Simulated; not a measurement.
Reaction (ligand exchange at a Zn–N bond): `O/C=[N]/[ZnH]` + silanol → `[SiH3][O][ZnH]` + `N=CO`

Computed with an electronic-structure code on PBE0-D4/def2-TZVP structures; ΔE is electronic, products minus reactants. CCSD(T)/CBS adds triple-zeta CCSD(T) − MP2 to the extrapolated MP2 energy (def2 sets, frozen cores). This one scheme is used for every species. Functionals use def2-TZVPP. B3LYP here is the variant with VWN-RPA as its local correlation; programs differ in this. HSE06 is defined as in plane-wave codes. Scalar relativity is left out up to krypton. One conformer a species, not always the lowest.

`O/C=[N]/[ZnH]`:

```xyz
7

O     1.955   -0.172   -0.667
C     0.770   -0.389   -0.059
N    -0.207    0.382   -0.160
Zn   -1.891    0.366    0.519
H     1.853    0.659   -1.154
H     0.845   -1.327    0.506
H    -3.325    0.481    1.015
```

`O[SiH3]`:

```xyz
6

O     0.991   -0.781    0.224
Si   -0.200    0.275   -0.202
H     0.866   -1.300    1.018
H    -1.492   -0.423   -0.445
H     0.262    0.927   -1.448
H    -0.427    1.302    0.853
```

`[SiH3][O][ZnH]`:

```xyz
7

Si   -0.357   -1.039   -0.341
O     0.013    0.535   -0.298
Zn    0.632    1.964    0.528
H     0.788   -1.885    0.109
H    -0.710   -1.440   -1.731
H    -1.518   -1.351    0.542
H     1.153    3.215    1.191
```

`N=CO`:

Z-matrix (Å, degrees):
```
C
O 1 1.336
N 1 1.258 2 122.1
H 1 1.092 2 110.5 3 -180.0
H 2 0.968 1 106.6 3 -0.0
H 3 1.014 1 111.3 2 180.0
```

| level | ΔE (kJ/mol) | difference from CCSD(T)/CBS |
| --- | --- | --- |
| revPBE-D4 | -39.7 | 10.9 |
| r2SCAN-D4 | -46.3 | 4.3 |
| PBE0-D4 | -44.6 | 6.0 |
| r2SCAN0-D4 | -48.6 | 2.0 |
| HSE06-D4 | -44.4 | 6.2 |
| BHLYP-D4 | -53.3 | -2.7 |
| CAM-B3LYP-D4 | -50.0 | 0.6 |
| ωB97M-V | -47.7 | 2.9 |
| B2PLYP | -47.4 | 3.2 |
| B3LYP | -47.0 | 3.6 |
| HSE06 | -44.2 | 6.4 |
| CAM-B3LYP | -49.7 | 0.9 |
| MP2/def2-SVP | -59.5 | -8.9 |
| MP2/def2-TZVPP | -44.8 | 5.8 |
| SCS-MP2/def2-TZVPP | -49.5 | 1.1 |
| CCSD/def2-TZVPP | -52.3 | -1.7 |
| CCSD(T)/CBS | -50.6 | 0 |

Question: What do rigid-rotor, harmonic-oscillator terms from PBE0-D4/def2-TZVP frequencies (298.15 K, 1 bar) make of the CCSD(T)/CBS value? (Best estimate.)

Answer: The calculation gave: ΔZPE = +3.5 kJ/mol, ΔH = -47.5 kJ/mol, ΔS = 16 J/(mol·K), ΔG = -52.2 kJ/mol. Modes under 50 cm⁻¹ make the entropy rough.

Largest T1 diagnostic among the species: 0.017.

Leaving LDA and LC-ωPBE aside and taking each functional with its dispersion term where it has one, the values spread over 13.6 kJ/mol, from BHLYP-D4 to revPBE-D4. In def2-TZVPP, CCSD(T) changes the Hartree–Fock value by +11.4 kJ/mol (the triples alone add +2.8 kJ/mol) and MP2 by +16.1 kJ/mol.

Wall-clock times of runs on species here (6 to 7 atoms): CCSD(T)/def2-SVP single point (2 runs), 0.4 to 0.55 s each on 2 threads; PBE0-D4/def2-TZVPP single point (4 runs), 0.85 to 2 s each on 2 to 4 threads; CAM-B3LYP-D4/def2-TZVPP single point (4 runs), 1 to 2.5 s each on 2 to 4 threads; r2SCAN-D4/def2-TZVPP single point (4 runs), 1.8 to 3.1 s each on 2 to 4 threads; wB97M-V/def2-TZVPP single point (4 runs), 3.4 to 7 s each on 2 to 4 threads; PBE0-D4/def2-TZVP vibrational analysis (4 runs), 22 to 69 s each on 2 to 4 threads. They ran on Arm Neoverse V2 or Intel Xeon 6975P-C (where recorded). Some hosts were shared, and the program was a development build.
